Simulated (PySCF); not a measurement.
Ga2(mu-NMe2)2(H)4 (C4H16Ga2N2), SMILES C[N](C)[GaH2].C[N](C)[GaH2] (of the two monomers; the molecule is their bridged dimer), neutral, multiplicity 1.

Geometry: r2SCAN-D4/def2-SVP. The isomer is the one that the SMILES or the coordinates give; other isomers of the formula were not compared.

These are ωB97X/def2-SVP (PySCF) values and carry that method's errors.

Gas-phase values at a fixed geometry.

Computed frontier levels, gap, dipole moment and polarisability:
| Quantity | Value |
|---|---|
| highest occupied level | -9.49 eV |
| lowest empty level | 2.05 eV |
| orbital gap | 11.55 eV |
| dipole moment | 0.58 D |
| quadrupole, principal values (traceless, Buckingham form, about the centre of nuclear charge) | -12.62, -2.10, 14.72 D·Å |
| mean static polarisability | 106.6 bohr³ (15.79 Å³) |
| polarisability, principal values | 102.9, 104.7, 112.2 bohr³ |
